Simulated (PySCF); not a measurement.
## Small edits and their spectra

Starting compound: `O=C/C([SiH3])=C\C(F)(F)F`, C$_{4}$H$_{5}$F$_{3}$OSi.

1H NMR (400 MHz, computed): δ 10.58 (s, 1H), 7.36 (m, 1H), 4.14 (s, 3H). 13C{1H} NMR (computed): δ 200.0 (CH), 157.9 (C), 151.6 (CH), 130.5 (C).

Computed data (PySCF 2.14.0 with density-fitted response routines): structure optimised with GFN2-xTB, shieldings: GIAO PBE0/pcSseg-1. Equivalent nuclei averaged, one conformer, isolated molecule, relativity neglected.

Shifts are taken against calculated references (same method and geometry level): 1H (σ = 31.72 ppm) and 13C (σ = 186.93 ppm) vs TMS. Splittings of carbon signals by F and P are missing where no couplings were computed. Where no couplings were computed, multiplicities follow the n + 1 count of equivalent neighbours, and m marks all less simple cases (inequivalent or close neighbours, rings, F or P nearby). Shifts are as computed. Against solution values, carbons near 30 ppm lie about +3 ppm off and those near 130 ppm about +5 ppm. Of 1211 compounds with measured shifts, 218 miss one by over three times the rms of a fit or turn the order of signals round; such compounds aren't used in these exercises.

Problem. What are the spectra after this edit: CH2 inserted into a C-F bond, giving `O=C/C([SiH3])=C\C(F)(F)CF`?

Solution. 1H NMR (400 MHz, computed): δ 10.45 (s, 1H), 6.59 (m, 1H), 5.21 (m, 2H), 4.37 (s, 3H). 13C{1H} NMR (computed): δ 205.0 (CH), 154.8 (C), 149.8 (CH), 125.1 (C), 95.7 (CH2).

Problem. What are the spectra after this edit: O inserted into a C-C bond, giving `O=C/C([SiH3])=C/OC(F)(F)F`?

Solution. 1H NMR (400 MHz, computed): δ 9.82 (s, 1H), 7.73 (m, 1H), 4.26 (s, 3H). 13C{1H} NMR (computed): δ 196.1 (CH), 170.9 (CH), 130.6 (C), 130.2 (C).

Problem. What are the spectra after this edit: H on Si replaced by F, giving `O=C/C(=C\C(F)(F)F)[SiH2]F`?

Solution. 1H NMR (400 MHz, computed): δ 10.44 (m, 1H), 7.24 (m, 1H), 5.42 (m, 2H). 13C{1H} NMR (computed): δ 202.2 (CH), 157.4 (C), 153.3 (CH), 130.7 (C).

Problem. What are the spectra after this edit: H on Si replaced by CH3, giving `C[SiH2]/C(C=O)=C/C(F)(F)F`?

Solution. 1H NMR (400 MHz, computed): δ 10.69 (s, 1H), 7.13 (m, 1H), 4.31 (q, 2H), 0.52 (t, 3H). 13C{1H} NMR (computed): δ 201.8 (CH), 161.9 (C), 148.1 (CH), 130.7 (C), -2.7 (CH3).

Problem. What are the spectra after this edit: SiH2 inserted into a C-C bond, giving `O=C/C([SiH3])=C/[SiH2]C(F)(F)F`?

Solution. 1H NMR (400 MHz, computed): δ 9.68 (s, 1H), 7.92 (m, 1H), 4.78 (m, 2H), 4.13 (s, 3H). 13C{1H} NMR (computed): δ 202.2 (CH), 171.7 (C), 162.9 (CH), 140.0 (C).

Timing: 6 timed runs behind this (PBE0/pcSseg-1 NMR shielding; inputs of 14 to 17 atoms) took 75 s to 2.7 min of wall time each (median 84 s), on one thread of various Arm Neoverse and Intel Xeon processors. The hosts were shared with other jobs, which can slow a run.
